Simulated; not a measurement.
The numbers below are computed, except where a source is named.
Species: the bohrium ion Bh9+. Configuration: [Rn] 5f12 (the NIST ground configuration). Code: a radial shooting solver on a logarithmic mesh with Libxc functionals. Model: non-relativistic Kohn-Sham, TPSS, spin-polarised, spherical densities, point nucleus; open shells are filled with parallel spins first (spin-orbit coupling, left out, can overturn this in heavy ions); meta-GGA in the generalised Kohn-Sham scheme; relativity is left out, which matters for an element this heavy.

Unscreened Slater integrals over Kohn-Sham orbitals (cm^-1). They are taken over the spin-up orbitals.

| integral | value |
|---|---|
| F0(6p,6p) | 153140 |
| F2(6p,6p) | 85173 |
| F0(6p,6s) | 157780 |
| G1(6p,6s) | 110770 |
| F0(6p,5f) | 180540 |
| F2(6p,5f) | 69703 |
| G2(6p,5f) | 27630 |
| G4(6p,5f) | 23372 |
| F0(6s,6s) | 163050 |
| F0(6s,5f) | 189690 |
| G3(6s,5f) | 30585 |
| F0(5f,5f) | 262340 |
| F2(5f,5f) | 134870 |
| F4(5f,5f) | 90271 |
| F6(5f,5f) | 67219 |

Derived for the open shells (J is the average intra-shell exchange parameter used in DFT+U). 5f: F4/F2 = 0.669, F6/F2 = 0.498, J = (286 F2 + 195 F4 + 250 F6)/6435 = 11340 cm^-1.

Time and hardware: the run behind this took 0.24 s (wall time) on one thread (processor not recorded).
